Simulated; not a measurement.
Relaxation of C$_{3}$H$_{9}$AlBrF (15 atoms, charge 0, multiplicity 1), to a largest force component of 0.03 eV/Å in at most 50 steps.

All numbers below come from RKS PBE/def2-SVP.

```xyz
15
Properties=species:S:1:pos:R:3:forces:R:3
Al -0.021 0.138 -0.170 -0.02 -0.09 -0.29
F -0.070 0.337 1.517 -0.01 -0.12 0.38
C 1.776 0.092 -0.968 0.01 -0.02 0.00
H 2.009 -0.994 -1.083 0.01 0.02 -0.01
H 1.722 0.477 -2.012 -0.01 -0.01 0.01
C 2.899 0.791 -0.182 -0.01 -0.01 -0.01
H 3.897 0.630 -0.641 0.01 0.00 -0.01
H 2.741 1.888 -0.132 0.00 0.00 0.02
H 2.959 0.427 0.865 0.00 0.00 0.01
C -1.772 0.055 -1.039 0.01 -0.02 0.01
H -2.323 -0.845 -0.691 -0.01 0.01 -0.01
H -2.392 0.935 -0.765 0.00 0.00 0.00
H -1.710 0.009 -2.145 -0.01 0.00 -0.01
Br -0.087 -3.061 1.498 -0.04 1.21 0.48
H -0.129 -1.687 2.122 0.05 -0.98 -0.57
```

**Question.** Where does it end, and by what steps?

**Answer.** The run converged. The force dipped under the threshold on the way, but the program's further checks kept it going. After 20 steps the energy has fallen by 0.172 eV; H8 moved furthest, 1.05 Å. Joined: Al1–Br14 (3.61 → 2.82 Å).

| step | energy less start (eV) | largest force component (eV/Å) | accepted |
| --- | --- | --- | --- |
| 0 | 0.0000 | 1.214 | yes |
| 1 | -0.0819 | 0.412 | yes |
| 2 | -0.1061 | 0.433 | yes |
| 3 | -0.1218 | 0.307 | yes |
| 4 | -0.1316 | 0.115 | yes |
| 5 | -0.1356 | 0.077 | yes |
| 6 | -0.1389 | 0.228 | yes |
| 7 | -0.1432 | 0.128 | yes |
| 8 | -0.1496 | 0.063 | yes |
| 9 | -0.1495 | 0.268 | no |
| 10 | -0.1481 | 0.132 | no |
| 11 | -0.1527 | 0.023 | yes |
| 12 | -0.1575 | 0.052 | yes |
| 13 | -0.1586 | 0.220 | yes |
| 14 | -0.1647 | 0.069 | yes |
| 15 | -0.1674 | 0.038 | yes |
| 16 | -0.1694 | 0.095 | yes |
| 17 | -0.1708 | 0.047 | yes |
| 18 | -0.1715 | 0.018 | yes |
| 19 | -0.1718 | 0.019 | yes |
| 20 | -0.1719 | 0.016 | yes |

```xyz
15
Properties=species:S:1:pos:R:3
Al -0.072 0.027 -0.176
F -0.204 0.623 1.482
C 1.690 0.324 -0.997
H 1.843 -0.475 -1.760
H 1.604 1.262 -1.595
C 2.898 0.406 -0.049
H 3.851 0.579 -0.593
H 2.789 1.229 0.688
H 3.024 -0.531 0.535
C -1.798 -0.254 -1.052
H -2.533 -0.724 -0.367
H -2.231 0.716 -1.382
H -1.711 -0.896 -1.953
Br 0.301 -2.248 1.446
H 0.049 -0.848 1.950
```

The run took 80 s on 4 threads of Arm Neoverse N1, on a shared host, peak memory 0.23 GiB.
